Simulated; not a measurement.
Reactions of CH4AlClS2 (`S[CH2][Al]([SH])[Cl]`).

Program: an electronic-structure code. Geometries: PBE0-D4/def2-TZVP. ΔE: electronic, gas phase. CBS: MP2 limit from def2 TZ/QZ plus the TZ coupled-cluster correction, frozen cores. This one scheme is used for every species, atoms too. For atomizations the MP2-based limit and the directly extrapolated one differ by several kJ/mol either way, and by 10 to 25 for some Ge, Se and Sn compounds, so smaller differences from it don't rank the levels. Functionals use def2-TZVPP. B3LYP here is the variant with VWN-RPA as its local correlation; programs differ in this. Open shells (•) are unrestricted, without spin–orbit coupling. Spin–orbit coupling would lower the free atoms: a little for Al, C, Cl, S. Bonds to Br are less sure, by a few kJ/mol each and by 10 to 20 or more in all where they break to atoms, as the def2 sets lack core-valence functions. Scalar relativity is left out up to krypton. One conformer a species, not always the lowest. Close contacts that the SMILES don't draw, and that count in the energies: Al···S 2.54 Å in `S[CH2][Al]([SH])[Cl]`.

```json
{"reaction": "`S[CH2][Al]([SH])[Cl]` → Al• + C• + Cl• + 4 H• + 2 S•", "CCSD(T)/CBS(def2) (eV)": "?"}
{"reaction": "`S[CH2][Al]([SH])[Cl]` + `O[SiH3]` → `[SiH3][O][Al]([SH])[Cl]` + CH₃SH", "CCSD(T)/CBS(def2) (eV)": "-1.52"}
{"reaction": "`S[CH2][Al]([SH])[Cl]` → `[CH2]` (triplet) + `[SH][Al]([SH])[Cl]`", "CCSD(T)/CBS(def2) (eV)": "3.33"}
{"reaction": "`S[CH2][Al]([SH])[Cl]` + `N=C(O)Br` → `[SH][Al]([Cl])[Br]` + `N=C(O)CS`", "CCSD(T)/CBS(def2) (eV)": "-2.18"}
```

**Question.** Fill in the missing values. (An estimate is asked.)

**Answer.** The calculation gave: `S[CH2][Al]([SH])[Cl]` → Al• + C• + Cl• + 4 H• + 2 S•: +30.79 eV.

Largest T1 diagnostic: 0.018, for Al•.

Wall times of runs on species here (3 to 10 atoms): PBE0-D4/def2-TZVPP single point (9 runs), 0.35 to 8.6 s each; PBE0-D4/def2-TZVP relaxation (9 runs), 2.4 s to 2 min each; CCSD(T)/def2-TZVPP single point (9 runs), 1 s to 1.9 min each; PBE0-D4/def2-TZVP vibrational analysis (8 runs), 1.9 s to 3.2 min each. They ran on 2 to 4 threads of various AMD EPYC, Arm Neoverse and Intel Xeon processors (where recorded). Some hosts were shared, and the program was a development build.
